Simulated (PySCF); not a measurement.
Cl4Ga2H2, neutral, multiplicity 1.

```xyz
8

Ga     0.0000     0.0000     1.2668
Ga     0.0000     0.0000    -1.2668
H      1.2045     0.0000     0.0000
Cl     0.0000     1.8807     2.2634
Cl     0.0000    -1.8807     2.2634
H     -1.2045     0.0000     0.0000
Cl     0.0000     1.8807    -2.2634
Cl     0.0000    -1.8807    -2.2634
```

Geometry optimised at r2SCAN-D4/def2-SVP. The isomer is the one that the SMILES or the coordinates give; other isomers of the formula were not compared.

Level of theory: PBE0/pcSseg-1 (PySCF). Non-relativistic, no solvent.

Computed absolute GIAO shielding of each atom: isotropic value and principal components (ppm):
| atom | σ(iso) | σ11 | σ22 | σ33 | span |
|---|---|---|---|---|---|
| Ga1 | 1507.2 | 1260.3 | 1417.3 | 1843.9 | 583.6 |
| Ga2 | 1507.2 | 1260.3 | 1417.3 | 1843.9 | 583.6 |
| H3 | 25.6 | 18.3 | 26.4 | 32.0 | 13.7 |
| Cl4 | 951.8 | 868.4 | 909.9 | 1076.9 | 208.5 |
| Cl5 | 951.8 | 868.4 | 909.9 | 1076.9 | 208.5 |
| H6 | 25.6 | 18.3 | 26.4 | 32.0 | 13.7 |
| Cl7 | 951.8 | 868.4 | 909.9 | 1076.9 | 208.5 |
| Cl8 | 951.8 | 868.4 | 909.9 | 1076.9 | 208.5 |
